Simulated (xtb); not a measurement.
xtb input (GFN1-xTB):

```bash
xtb mol.xyz --gfn 1 --sp --chrg 0 --uhf 1
```
mol.xyz:
```
9

C      1.58093010     0.04953942    -0.02995235
C      0.13464178     0.21458987     0.11555594
C     -1.00848071     0.68539638     0.42164528
C     -1.20181285    -0.59983899    -0.29285054
H      1.92310216    -0.86717315     0.45622775
H      1.86685404    -0.00290909    -1.08319088
H      2.09874659     0.89600882     0.42635425
H     -1.43097948    -1.51079291     0.25645335
H     -1.48939321    -0.61325378    -1.34223451
```

Output:

```
-----------------------------------------------------------
     |                   =====================                   |
     |                           x T B                           |
     |                   =====================                   |
     |                         S. Grimme                         |
     |          Mulliken Center for Theoretical Chemistry        |
     |                    University of Bonn                     |
      -----------------------------------------------------------

   xtb is free software: you can redistribute it and/or modify it under
   the terms of the GNU Lesser General Public License as published by
   the Free Software Foundation, either version 3 of the License, or
   (at your option) any later version.

   xtb is distributed in the hope that it will be useful,
   but WITHOUT ANY WARRANTY; without even the implied warranty of
   MERCHANTABILITY or FITNESS FOR A PARTICULAR PURPOSE.  See the
   GNU Lesser General Public License for more details.

   Cite this work as:
   * C. Bannwarth, E. Caldeweyher, S. Ehlert, A. Hansen, P. Pracht,
     J. Seibert, S. Spicher, S. Grimme, WIREs Comput. Mol. Sci., 2020, 11,
     e01493. DOI: 10.1002/wcms.1493

   for GFN2-xTB:
   * C. Bannwarth, S. Ehlert and S. Grimme., J. Chem. Theory Comput., 2019,
     15, 1652-1671. DOI: 10.1021/acs.jctc.8b01176
   for GFN1-xTB:
   * S. Grimme, C. Bannwarth, P. Shushkov, J. Chem. Theory Comput., 2017,
     13, 1989-2009. DOI: 10.1021/acs.jctc.7b00118
   for GFN0-xTB:
   * P. Pracht, E. Caldeweyher, S. Ehlert, S. Grimme, ChemRxiv, 2019, preprint.
     DOI: 10.26434/chemrxiv.8326202.v1
   for GFN-FF:
   * S. Spicher and S. Grimme, Angew. Chem. Int. Ed., 2020, 59, 15665-15673.
     DOI: 10.1002/anie.202004239

   for ALPB and GBSA implicit solvation:
   * S. Ehlert, M. Stahn, S. Spicher, S. Grimme, J. Chem. Theory Comput.,
     2021, 17, 4250-4261. DOI: 10.1021/acs.jctc.1c00471

   for ddCOSMO and CPCM-X implicit solvation:
   * M. Stahn, S. Ehlert, S. Grimme, J. Phys. Chem. A,
     2023, XX, XXXX-XXXX. DOI: 10.1021/acs.jpca.3c04382

   for DFT-D4:
   * E. Caldeweyher, C. Bannwarth and S. Grimme, J. Chem. Phys., 2017,
     147, 034112. DOI: 10.1063/1.4993215
   * E. Caldeweyher, S. Ehlert, A. Hansen, H. Neugebauer, S. Spicher,
     C. Bannwarth and S. Grimme, J. Chem. Phys., 2019, 150, 154122.
     DOI: 10.1063/1.5090222
   * E. Caldeweyher, J.-M. Mewes, S. Ehlert and S. Grimme, Phys. Chem. Chem. Phys.
     2020, 22, 8499-8512. DOI: 10.1039/D0CP00502A

   for sTDA-xTB:
   * S. Grimme and C. Bannwarth, J. Chem. Phys., 2016, 145, 054103.
     DOI: 10.1063/1.4959605

   in the mass-spec context:
   * V. Asgeirsson, C. Bauer and S. Grimme, Chem. Sci., 2017, 8, 4879.
[...]
                  HL-Gap            0.1480506 Eh            4.0287 eV
             Fermi-level           -0.3383216 Eh           -9.2062 eV

 SCC (total)                   0 d,  0 h,  0 min,  0.012 sec
 SCC setup                      ...        0 min,  0.000 sec (  1.851%)
 Dispersion                     ...        0 min,  0.000 sec (  1.184%)
 classical contributions        ...        0 min,  0.000 sec (  0.434%)
 integral evaluation            ...        0 min,  0.003 sec ( 24.531%)
 iterations                     ...        0 min,  0.003 sec ( 27.724%)
 molecular gradient             ...        0 min,  0.005 sec ( 41.075%)
 printout                       ...        0 min,  0.000 sec (  2.508%)

         :::::::::::::::::::::::::::::::::::::::::::::::::::::
         ::                     SUMMARY                     ::
         :::::::::::::::::::::::::::::::::::::::::::::::::::::
         :: total energy             -10.962650572130 Eh    ::
         :: gradient norm              0.022479925882 Eh/a0 ::
         :: HOMO-LUMO gap              4.028663149277 eV    ::
         ::.................................................::
         :: SCC energy               -11.154228063232 Eh    ::
         :: -> electrostatic           0.001983508723 Eh    ::
         :: repulsion energy           0.193836032970 Eh    ::
         :: dispersion energy         -0.002258541868 Eh    ::
         :: halogen bond corr.         0.000000000000 Eh    ::
         :: add. restraining           0.000000000000 Eh    ::
         :: total charge               0.000000000000 e     ::
         :::::::::::::::::::::::::::::::::::::::::::::::::::::

           -------------------------------------------------
          |                Property Printout                |
           -------------------------------------------------

    * Orbital Energies and Occupations

         #    Occupation            Energy/Eh            Energy/eV
      -------------------------------------------------------------
         1        2.0000           -0.6600756             -17.9616
         2        2.0000           -0.6499877             -17.6871
         3        2.0000           -0.5995769             -16.3153
         4        2.0000           -0.5547360             -15.0951
         5        2.0000           -0.5506312             -14.9834
         6        2.0000           -0.5431398             -14.7796
         7        2.0000           -0.5275676             -14.3558
         8        2.0000           -0.4828234             -13.1383
         9        2.0000           -0.4662562             -12.6875
        10        2.0000           -0.4145876             -11.2815
        11        1.0000           -0.3622498              -9.8573 (HOMO)
        12                         -0.2141991              -5.8287 (LUMO)
        13                         -0.1456679              -3.9638
        14                         -0.1180223              -3.2116
        15                         -0.0883837              -2.4050
        16                         -0.0754484              -2.0531
        17                         -0.0720939              -1.9618
Note: The following floating-point exceptions are signalling: IEEE_DENORMAL
normal termination of xtb
        18                         -0.0602250              -1.6388
        19                          0.1114632               3.0331
        20                          0.1548526               4.2138
        21                          0.2596016               7.0641
        22                          0.2723318               7.4105
       ...                                ...                  ...
        26                          0.8855862              24.0980
      -------------------------------------------------------------
                  HL-Gap            0.1480506 Eh            4.0287 eV
             Fermi-level           -0.3383216 Eh           -9.2062 eV

  Mulliken/CM5 charges         n(s)   n(p)   n(d)
     1C    -0.07276 -0.21553   1.000  3.073  0.000
     2C     0.02549  0.00967   1.090  2.884  0.000
     3C    -0.11823 -0.12445   1.308  2.810  0.000
     4C    -0.00794 -0.10450   1.025  2.983  0.000
     5H     0.04368  0.09534   0.956  0.000  0.000
     6H     0.04368  0.09534   0.956  0.000  0.000
     7H     0.04851  0.10033   0.951  0.000  0.000
     8H     0.01879  0.07190   0.981  0.000  0.000
     9H     0.01879  0.07190   0.981  0.000  0.000

Wiberg/Mayer (AO) data.
largest (>0.10) Wiberg bond orders for each atom

 ---------------------------------------------------------------------------
     #   Z sym  total        # sym  WBO       # sym  WBO       # sym  WBO
 ---------------------------------------------------------------------------
     1   6 C    3.997 --     2 C    1.049     5 H    0.968     6 H    0.968
                             7 H    0.967
     2   6 C    3.933 --     3 C    2.095     1 C    1.049     4 C    0.743
     3   6 C    3.343 --     2 C    2.095     4 C    1.132
     4   6 C    3.874 --     3 C    1.132     9 H    0.983     8 H    0.983
                             2 C    0.743
     5   1 H    1.006 --     1 C    0.968
     6   1 H    1.006 --     1 C    0.968
     7   1 H    1.005 --     1 C    0.967
     8   1 H    1.017 --     4 C    0.983
     9   1 H    1.017 --     4 C    0.983
 ---------------------------------------------------------------------------

Topologies differ in total number of bonds
Writing topology from bond orders to xtbtopo.mol

 dipole moment from electron density (au)
     X       Y       Z
   0.6940  -0.5105  -0.3119  total (Debye):    2.329

           -------------------------------------------------
          | TOTAL ENERGY              -10.962650572130 Eh   |
          | GRADIENT NORM               0.022479925882 Eh/α |
          | HOMO-LUMO GAP               4.028663149277 eV   |
           -------------------------------------------------

------------------------------------------------------------------------
------------------------------------------------------------------------
 total:
 SCF:
```
